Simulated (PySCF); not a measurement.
PySCF input (BP86/def2-TZVPD):

```python
from pyscf import gto, scf, dft

mol = gto.M(
    atom='''
    In    0.00000000    0.00000000    0.00000000
    O    -0.00000000   -0.00000000   -1.87774827
    O     0.00000000    0.00000000    1.87774827
    ''',
    basis='def2-tzvpd',
    ecp='def2-tzvp',
    charge=0,
    spin=1,
    symmetry='D2h',
    verbose=4,
)

mf = dft.UKS(mol, xc='bp86').density_fit(auxbasis='def2-universal-jkfit')
mf.grids.level = 3
mf.conv_tol = 1e-9
mf.max_cycle = 100
mf.max_memory = 1500
mf.kernel()
if not mf.converged:
    mf = mf.newton()
    mf.kernel(mf.make_rdm1())
mf.analyze()
```

Output:

```
ECP def2-tzvp not found for  O
PySCF version 2.14.0

[INPUT] verbose = 4
[INPUT] num. atoms = 3
[INPUT] num. electrons = 37
[INPUT] charge = 0
[INPUT] spin (= nelec alpha-beta = 2S) = 1
[INPUT] symmetry D2h subgroup None
[INPUT] Mole.unit = angstrom
[INPUT] Symbol           X                Y                Z      unit          X                Y                Z       unit  Magmom
[INPUT]  1 In     0.000000000000   0.000000000000   0.000000000000 AA    0.000000000000   0.000000000000   0.000000000000 Bohr   0.0
[INPUT]  2 O      0.000000000000   0.000000000000  -1.877748270000 AA    0.000000000000   0.000000000000  -3.548429961176 Bohr   0.0
[INPUT]  3 O      0.000000000000   0.000000000000   1.877748270000 AA    0.000000000000   0.000000000000   3.548429961176 Bohr   0.0

nuclear repulsion = 103.707838121752
point group symmetry = Dooh, use subgroup D2h
symmetry origin: [0. 0. 0.]
symmetry axis x: [1. 0. 0.]
symmetry axis y: [0. 1. 0.]
symmetry axis z: [0. 0. 1.]
num. orbitals of irrep Ag = 33
num. orbitals of irrep B1g = 8
num. orbitals of irrep B2g = 13
num. orbitals of irrep B3g = 13
num. orbitals of irrep Au = 6
num. orbitals of irrep B1u = 27
num. orbitals of irrep B2u = 18
num. orbitals of irrep B3u = 18
number of shells = 46
number of NR pGTOs = 207
number of NR cGTOs = 136
basis = def2-tzvpd
ecp = def2-tzvp

******** <class 'pyscf.df.df_jk.DFSymAdaptedUKS'> ********
method = DFSymAdaptedUKS
initial guess = minao
damping factor = 0
level_shift factor = 0
DIIS = <class 'pyscf.scf.diis.CDIIS'>
diis_start_cycle = 1
diis_space = 8
diis_damp = 0
SCF conv_tol = 1e-09
SCF conv_tol_grad = None
SCF max_cycles = 100
direct_scf = False
number electrons alpha = 19  beta = 18
XC library pyscf.dft.libxc version 7.1.2
    S. Lehtola, C. Steigemann, M. J. T. Oliveira, and M. A. L. Marques,  SoftwareX 7, 1–5 (2018)
XC functionals = bp86
    A. D. Becke,  Phys. Rev. A 38, 3098 (1988)
    J. P. Perdew,  Phys. Rev. B 33, 8822 (1986)
    J. P. Perdew,  Phys. Rev. B 34, 7406–7406 (1986)
radial grids:
    Treutler-Ahlrichs [JCP 102, 346 (1995); DOI:10.1063/1.469408] (M4) radial grids

becke partition: Becke, JCP 88, 2547 (1988); DOI:10.1063/1.454033
pruning grids: <function nwchem_prune>
[...]
beta  HOMO (B2g) = -0.25307859066625  LUMO (B3g) = -0.241889112990273
  HOMO = -0.253078590666  LUMO = -0.24188911299  gap/eV = 0.30448
Extra cycle  E= -340.671696573194  delta_E= 6.03e-12  |g|= 4.1e-06  |ddm|= 5.52e-06
converged SCF energy = -340.671696573194  <S^2> = 0.76503614  2S+1 = 2.01498
**** SCF Summaries ****
Total Energy =                        -340.671696573194140
Nuclear Repulsion Energy =             103.707838121752076
One-electron Energy =                 -748.537922388830566
Two-electron Energy =                  304.158387693884322
Two-electron Coulomb Energy =          338.059919557607259
DFT Exchange-Correlation Energy =      -33.901531863722937
HOMO-LUMO gap [eV] =                     0.304481196403198
Wave-function symmetry = B3g
alpha occupancy for each irrep:     Ag  B1g  B2g  B3g   Au  B1u  B2u  B3u
                                     6    1    2    2    0    4    2    2
beta  occupancy for each irrep:     Ag  B1g  B2g  B3g   Au  B1u  B2u  B3u
                                     6    1    2    1    0    4    2    2
**** MO energy ****
alpha MO #1 (B1u #1), energy= -18.8085602420905 occ= 1
alpha MO #2 (Ag #1), energy= -18.8085561885643 occ= 1
alpha MO #3 (Ag #2), energy= -4.53449913195844 occ= 1
alpha MO #4 (B2u #1), energy= -2.97803427774454 occ= 1
alpha MO #5 (B3u #1), energy= -2.97524325809825 occ= 1
alpha MO #6 (B1u #2), energy= -2.96826084216395 occ= 1
alpha MO #7 (Ag #3), energy= -0.898130789156497 occ= 1
alpha MO #8 (B1u #3), energy= -0.849904515228751 occ= 1
alpha MO #9 (Ag #4), energy= -0.739405430371718 occ= 1
alpha MO #10 (B1g #1), energy= -0.739392695899038 occ= 1
alpha MO #11 (B3g #1), energy= -0.737525476933853 occ= 1
alpha MO #12 (B2g #1), energy= -0.734141303746696 occ= 1
alpha MO #13 (Ag #5), energy= -0.696149815549557 occ= 1
alpha MO #14 (Ag #6), energy= -0.3778588736511 occ= 1
alpha MO #15 (B2u #2), energy= -0.322338281561904 occ= 1
alpha MO #16 (B1u #4), energy= -0.321774425629606 occ= 1
alpha MO #17 (B3g #2), energy= -0.300130627804326 occ= 1
alpha MO #18 (B3u #2), energy= -0.290048663950441 occ= 1
alpha MO #19 (B2g #2), energy= -0.264783240090879 occ= 1
alpha MO #20 (Ag #7), energy= -0.1323969950273 occ= 0
alpha MO #21 (B2u #3), energy= -0.0765476339042679 occ= 0
alpha MO #22 (B3u #3), energy= -0.0694470658606048 occ= 0
alpha MO #23 (Ag #8), energy= 0.016808635092012 occ= 0
alpha MO #24 (B1u #5), energy= 0.0184716235145501 occ= 0
alpha MO #25 (B1g #2), energy= 0.050138824929405 occ= 0
alpha MO #26 (Ag #9), energy= 0.050180209692758 occ= 0
alpha MO #27 (B3g #3), energy= 0.0598163459279928 occ= 0
alpha MO #28 (B2g #3), energy= 0.0614415117886565 occ= 0
alpha MO #29 (Ag #10), energy= 0.062916562063959 occ= 0
alpha MO #30 (B2u #4), energy= 0.0643349140252751 occ= 0
alpha MO #31 (B3u #4), energy= 0.0657557682381888 occ= 0
alpha MO #32 (B1u #6), energy= 0.109216235737463 occ= 0
alpha MO #33 (B2u #5), energy= 0.147560644099774 occ= 0
alpha MO #34 (B3u #5), energy= 0.149817670544209 occ= 0
alpha MO #35 (B1u #7), energy= 0.170208016176964 occ= 0
alpha MO #36 (Ag #11), energy= 0.17938074314171 occ= 0
alpha MO #37 (B3g #4), energy= 0.183246169709284 occ= 0
alpha MO #38 (B2g #4), energy= 0.186703314069642 occ= 0
alpha MO #39 (Ag #12), energy= 0.1998352736368 occ= 0
alpha MO #40 (B1g #3), energy= 0.202744296274968 occ= 0
alpha MO #41 (Ag #13), energy= 0.202932506000148 occ= 0
alpha MO #42 (Ag #14), energy= 0.271291879446835 occ= 0
alpha MO #43 (B3g #5), energy= 0.275036785965983 occ= 0
alpha MO #44 (B2g #5), energy= 0.279198102144569 occ= 0
alpha MO #45 (B1u #8), energy= 0.285738080531795 occ= 0
alpha MO #46 (Au #1), energy= 0.317007574172996 occ= 0
alpha MO #47 (B1u #9), energy= 0.3171196238481 occ= 0
alpha MO #48 (B2u #6), energy= 0.425255492719853 occ= 0
alpha MO #49 (B3u #6), energy= 0.427858057187856 occ= 0
alpha MO #50 (Ag #15), energy= 0.433907814435685 occ= 0
alpha MO #51 (B1g #4), energy= 0.434267517373956 occ= 0
alpha MO #52 (Ag #16), energy= 0.44840248206194 occ= 0
alpha MO #53 (B1u #10), energy= 0.459176416751781 occ= 0
alpha MO #54 (B3g #6), energy= 0.546356173495275 occ= 0
alpha MO #55 (B2u #7), energy= 0.54823714692424 occ= 0
alpha MO #56 (B2g #6), energy= 0.552736874944835 occ= 0
alpha MO #57 (B3u #7), energy= 0.553653454090899 occ= 0
alpha MO #58 (B2u #8), energy= 0.599380064654764 occ= 0
alpha MO #59 (B3u #8), energy= 0.613408237960781 occ= 0
alpha MO #60 (B2u #9), energy= 0.63249771393605 occ= 0
alpha MO #61 (B3u #9), energy= 0.632499774898359 occ= 0
alpha MO #62 (B1u #11), energy= 0.633093777444529 occ= 0
alpha MO #63 (Ag #17), energy= 0.668010328079372 occ= 0
alpha MO #64 (Au #2), energy= 0.767730299619854 occ= 0
alpha MO #65 (B1u #12), energy= 0.767739111847359 occ= 0
alpha MO #66 (B3g #7), energy= 0.777369983989282 occ= 0
alpha MO #67 (B2g #7), energy= 0.788720276571546 occ= 0
alpha MO #68 (B1u #13), energy= 0.791378418342606 occ= 0
alpha MO #69 (Ag #18), energy= 0.847794384937156 occ= 0
alpha MO #70 (B2u #10), energy= 0.937042426813173 occ= 0
alpha MO #71 (B1g #5), energy= 0.939011657468002 occ= 0
alpha MO #72 (Ag #19), energy= 0.939031585642088 occ= 0
alpha MO #73 (B3u #10), energy= 0.943666288245138 occ= 0
alpha MO #74 (B1u #14), energy= 1.01836607418574 occ= 0
alpha MO #75 (Ag #20), energy= 1.01847745652002 occ= 0
alpha MO #76 (B3g #8), energy= 1.06366611479502 occ= 0
alpha MO #77 (B2g #8), energy= 1.07017605339309 occ= 0
alpha MO #78 (Ag #21), energy= 1.21598093219164 occ= 0
alpha MO #79 (B1u #15), energy= 1.24063220653695 occ= 0
alpha MO #80 (Au #3), energy= 1.61787219175214 occ= 0
alpha MO #81 (B1u #16), energy= 1.61788943293307 occ= 0
alpha MO #82 (B1g #6), energy= 1.64845752158745 occ= 0
alpha MO #83 (Ag #22), energy= 1.64850962327978 occ= 0
alpha MO #84 (B3g #9), energy= 1.77064630788316 occ= 0
alpha MO #85 (B2g #9), energy= 1.79053776134523 occ= 0
alpha MO #86 (B2u #11), energy= 1.92730665498316 occ= 0
alpha MO #87 (B3u #11), energy= 1.94640435291132 occ= 0
alpha MO #88 (B1u #17), energy= 1.98229444878589 occ= 0
alpha MO #89 (B3u #12), energy= 2.04334769416961 occ= 0
alpha MO #90 (B2u #12), energy= 2.04334778421497 occ= 0
alpha MO #91 (Ag #23), energy= 2.11503332744299 occ= 0
alpha MO #92 (Au #4), energy= 2.12478630197454 occ= 0
alpha MO #93 (B1u #18), energy= 2.12482048805226 occ= 0
alpha MO #94 (B2u #13), energy= 2.32762647375889 occ= 0
alpha MO #95 (B3u #13), energy= 2.33181593584149 occ= 0
alpha MO #96 (B1u #19), energy= 2.39661819466755 occ= 0
alpha MO #97 (B2u #14), energy= 2.60892318881332 occ= 0
alpha MO #98 (B3u #14), energy= 2.63901758883657 occ= 0
alpha MO #99 (B3g #10), energy= 2.72500477280734 occ= 0
alpha MO #100 (B2g #10), energy= 2.75442112106373 occ= 0
alpha MO #101 (Ag #24), energy= 2.82687943411905 occ= 0
alpha MO #102 (B1u #20), energy= 2.94160111096108 occ= 0
[...]
```

It need not be the lowest isomer of its formula.
